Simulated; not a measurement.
The numbers below are computed, except where a source is named.
Question: All-electron atom: Db in [Rn] 5f14 6d1 7s2 7p2 (not the ground configuration). Level of theory: scalar-relativistic Kohn-Sham, BLYP, spin-unpolarised, spherical densities, point nucleus (a radial shooting solver on a logarithmic mesh with Libxc functionals). Some entries of the table are withheld. Estimate them.

| orbital | occ. | eigenvalue (hartree) | <r^2> (bohr^2) | <1/r> (bohr^-1) |
|---|---|---|---|---|
| 1s | 2 | -5967.923 | 0.0001740 | 162.0 |
| 2s | 2 | -1178.039 | (1) | 38.15 |
| 2p | 6 | -919.0188 | 0.002515 | 28.72 |
| 3s | 2 | -309.6880 | 0.01651 | 13.77 |
| 3p | 6 | -239.9555 | 0.01901 | 11.20 |
| 3d | 10 | -192.5336 | 0.01607 | (2) |
| 4s | 2 | -85.07919 | 0.07432 | (3) |
| 4p | 6 | -62.49442 | 0.09127 | 5.038 |
| 4d | 10 | -44.42282 | 0.09844 | 4.531 |
| 4f | 14 | -26.74889 | 0.09107 | 4.186 |
| 5s | 2 | -20.57462 | 0.2955 | 2.817 |
| 5p | 6 | -13.22859 | 0.3899 | 2.346 |
| 5d | 10 | -6.87945 | 0.5166 | 1.982 |
| 6s | 2 | -3.32855 | 1.363 | 1.214 |
| 6p | 6 | -1.57078 | 2.206 | 0.9261 |
| 5f | 14 | -1.08432 | 0.9587 | (4) |
| 7s | 2 | -0.34983 | 9.293 | 0.4394 |
| 6d | 1 | -0.26250 | 5.833 | 0.5746 |
| 7p | 2 | -0.10096 | 22.04 | 0.2854 |

Answer: 
(1) 2s <r^2> (bohr^2): 0.002556
(2) 3d <1/r> (bohr^-1): 10.19
(3) 4s <1/r> (bohr^-1): 6.025
(4) 5f <1/r> (bohr^-1): 1.467

Time and hardware: the run behind this took 0.28 s of wall time on one thread (processor not recorded).
